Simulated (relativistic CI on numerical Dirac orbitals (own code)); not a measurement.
Energy levels of At LXXXII

Computed by Dirac-Coulomb-Breit CI, KLI orbitals optimised for each configuration, model QED, unscaled Slater integrals (own radial code, finite nucleus).

CI space (outside the closed core 1s2): 2s2, 2s 2p, 2p2, 2p 3s, 2p 3p, 2s 3s, 2s 3p, 2s 3d, 2s 4s, 2s 4p, 2s 4d, 2s 4f, 3s2, 3s 3p, 3p2. Levels of other configurations are missing.

| No. | Configuration | Term | J | E (10³ cm⁻¹) | % | Next component (%) | Lifetime (s) | jj configuration (%) |
| --- | --- | --- | --- | --- | --- | --- | --- | --- |
| 1 | 2s2 | 1S | 0 | 0 | 98 | 1 2p2 3P |  | closed (98) |
| 2 | 2s 2p | 3P° | 0 | 1814 | 100 |  |  | 2s 2p1/2 (100) |
| 3 | 2s 2p | 3P° | 1 | 2124 | 69 | 31 1P° | 1.23e-10 | 2s 2p1/2 (100) |
| 4 | 2p2 | 3P | 0 | 5008 | 67 | 32 1S | 9.18e-12 | 2p1/2^2 (98) |
| 5 | 2s 2p | 3P° | 2 | 24537 | 100 |  | 1.02e-11 | 2s 2p3/2 (100) |
| 6 | 2s 2p | 1P° | 1 | 25421 | 69 | 31 3P° | 2.02e-14 | 2s 2p3/2 (100) |
| 7 | 2p2 | 3P | 1 | 27298 | 100 |  | 2.67e-14 | 2p1/2 2p3/2 (100) |
| 8 | 2p2 | 1D | 2 | 27440 | 66 | 34 3P | 2.82e-14 | 2p1/2 2p3/2 (100) |
| 9 | 2p2 | 3P | 2 | 50160 | 66 | 34 1D | 1.39e-14 | 2p3/2^2 (100) |
| 10 | 2p2 | 1S | 0 | 50826 | 68 | 32 3P | 1.27e-14 | 2p3/2^2 (100) |
| 11 | 2s 3s | 3S | 1 | 123035 | 100 |  | 1.49e-15 | 2s 3s (100) |
| 12 | 2s 3s | 1S | 0 | 123390 | 99 |  | 1.86e-15 | 2s 3s (99) |
| 13 | 2s 3p | 3P° | 1 | 123854 | 66 | 33 1P° | 1.07e-15 | 2s 3p1/2 (99) |
| 14 | 2s 3p | 3P° | 0 | 123864 | 100 |  | 1.28e-13 | 2s 3p1/2 (100) |
| 15 | 2p 3s | 3P° | 0 | 125243 | 100 |  | 2.02e-15 | 2p1/2 3s (100) |
| 16 | 2p 3s | 3P° | 1 | 125267 | 66 | 33 1P° | 1.71e-15 | 2p1/2 3s (99) |
| 17 | 2p 3p | 3D | 1 | 125732 | 74 | 22 1P | 6.64e-16 | 2p1/2 3p1/2 (100) |
| 18 | 2p 3p | 3P | 0 | 126299 | 67 | 32 1S | 6.73e-16 | 2p1/2 3p1/2 (99) |
| 19 | 2s 3p | 3P° | 2 | 130593 | 100 |  | 6.96e-14 | 2s 3p3/2 (100) |
| 20 | 2s 3p | 1P° | 1 | 130662 | 67 | 33 3P° | 8.89e-16 | 2s 3p3/2 (100) |
| 21 | 2s 3d | 3D | 1 | 130903 | 100 |  | 3.00e-16 | 2s 3d3/2 (100) |
| 22 | 2s 3d | 3D | 2 | 130948 | 66 | 34 1D | 2.82e-16 | 2s 3d3/2 (99) |
| 23 | 2p 3p | 3D | 2 | 132624 | 35 | 22 1D | 7.29e-16 | 2p1/2 3p3/2 (69) |
| 24 | 2s 3d | 3D | 3 | 132636 | 100 |  | 3.35e-16 | 2s 3d5/2 (100) |
| 25 | 2p 3p | 3P | 1 | 132704 | 49 | 30 3S | 1.25e-15 | 2p1/2 3p3/2 (100) |
| 26 | 2s 3d | 1D | 2 | 132879 | 44 | 25 3D | 4.27e-16 | 2s 3d5/2 (69) |
| 27 | 2p 3s | 3P° | 2 | 148222 | 100 |  | 2.34e-15 | 2p3/2 3s (100) |
| 28 | 2p 3s | 1P° | 1 | 148318 | 67 | 33 3P° | 1.32e-15 | 2p3/2 3s (100) |
| 29 | 2p 3p | 3P | 1 | 148939 | 51 | 29 3S | 6.98e-16 | 2p3/2 3p1/2 (100) |
| 30 | 2p 3p | 3D | 2 | 148944 | 49 | 34 1D | 6.93e-16 | 2p3/2 3p1/2 (100) |
| 31 | 2p 3p | 3D | 3 | 155520 | 100 |  | 1.18e-15 | 2p3/2 3p3/2 (100) |
| 32 | 2p 3p | 1P | 1 | 155531 | 55 | 38 3S | 1.15e-15 | 2p3/2 3p3/2 (100) |
| 33 | 2p 3p | 3P | 2 | 155836 | 66 | 34 1D | 1.12e-15 | 2p3/2 3p3/2 (100) |
| 34 | 2p 3p | 1S | 0 | 156115 | 67 | 33 3P | 1.12e-15 | 2p3/2 3p3/2 (100) |
| 35 | 2s 4s | 3S | 1 | 164858 | 100 |  | 2.41e-15 | 2s 4s (100) |
| 36 | 2s 4s | 1S | 0 | 164987 | 100 |  | 2.36e-15 | 2s 4s (100) |
| 37 | 2s 4p | 3P° | 1 | 165178 | 67 | 33 1P° | 1.64e-15 | 2s 4p1/2 (100) |
| 38 | 2s 4p | 3P° | 0 | 165179 | 100 |  | 4.46e-15 | 2s 4p1/2 (100) |
| 39 | 2s 4p | 3P° | 2 | 167984 | 100 |  | 8.37e-15 | 2s 4p3/2 (100) |
| 40 | 2s 4p | 1P° | 1 | 168007 | 67 | 33 3P° | 1.49e-15 | 2s 4p3/2 (100) |
| 41 | 2s 4d | 3D | 1 | 168107 | 100 |  | 6.64e-16 | 2s 4d3/2 (100) |
| 42 | 2s 4d | 3D | 2 | 168125 | 65 | 35 1D | 6.62e-16 | 2s 4d3/2 (100) |
| 43 | 2s 4d | 3D | 3 | 168848 | 100 |  | 7.75e-16 | 2s 4d5/2 (100) |
| 44 | 2s 4d | 1D | 2 | 168904 | 65 | 35 3D | 7.69e-16 | 2s 4d5/2 (100) |
| 45 | 2s 4f | 3F° | 3 | 168925 | 59 | 41 1F° | 1.49e-15 | 2s 4f5/2 (100) |

Energies count from the lowest computed level; ° marks odd parity; lifetimes are radiative, by E1, M1, E2, M2 decay to levels of this space only; some are left blank where a channel outside the calculation adds to the decay or the decay crosses a small, uncertain gap. Filled j subshells are mostly left out of the jj labels.

The mean weight of the leading LS term, summed over parents, in these 45 levels is 78 %, and that of the leading jj configuration (from the same eigenvectors) 98 %, so jj coupling describes them better and the LS labels are nominal.

At this charge energies of transitions that change n are usually good to better than 1 %, and those within a shell (Δn = 0) to a few per cent.

LS names give the leading component of a level, which can be under half, so a name can repeat, a term be missing and a line seem to break the LS rules.

The calculation behind this needed 0.37 s of wall time on one thread (processor not recorded).
